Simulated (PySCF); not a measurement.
Bonds: Ti1-C2, Ti1-C4, Ti1-C5, Ti1-C6, Ti1-C7, Ti1-F15, Ti1-F16, Ti1-F17, C2-C3, C2-C4, C2-C7, C4-C5, C5-C6, C6-C7. C3 carries H8, H9, H10; C4 carries H11; C5 carries H12; C6 carries H13; C7 carries H14.

PySCF 2.14.0 with density-fitted response routines calculation with PBE0-D3(BJ)/def2-SVP structure and shielding tensors at B3LYP/pcSseg-1 (pcSseg-2 on Ti) (GIAO); non-relativistic Hamiltonian, equivalent nuclei averaged, single conformer, no solvent model.

Scale: $^{13}$C and $^{1}$H against TMS; $^{49}$Ti against TiCl4; $^{19}$F vs CFCl3 (reference shieldings calculated alike).

```tsv
atoms	nucleus	count	δ (ppm)
C2	$^{13}$C	1	?
C4/C7	$^{13}$C	2	127.3
Ti1	$^{49}$Ti	1	-1114
C3	$^{13}$C	1	16.7
H8/H9/H10	$^{1}$H	3	2.38
H11/H14	$^{1}$H	2	?
H12/H13	$^{1}$H	2	?
C5/C6	$^{13}$C	2	122.9
F15/F16/F17	$^{19}$F	3	254.0
```

Question: Complete the table.

Answer: 
- C2: 134.8 ppm, carbon bonded to 3 C, Ti
- H11/H14: 6.33 ppm, hydrogen on a carbon bonded to 2 C, Ti
- H12/H13: 6.31 ppm, hydrogen on a carbon bonded to 2 C, Ti

Shifts are as computed, not scaled to solution data. Of 1313 compounds with measured shifts, 239 miss one by over three times the rms of a fit or turn the order of signals round; such compounds aren't used in these exercises. Unscaled 19F shifts against computed CFCl3 carry errors that often reach 10 to 50 ppm.

The B3LYP/pcSseg-1 Ti:pcSseg-2 NMR shielding run behind this (17 atoms in its input) took 30 s of wall time on 2 threads of AMD EPYC 7R43, with a peak memory of 2.1 GiB. The host was shared, so the time is rough.
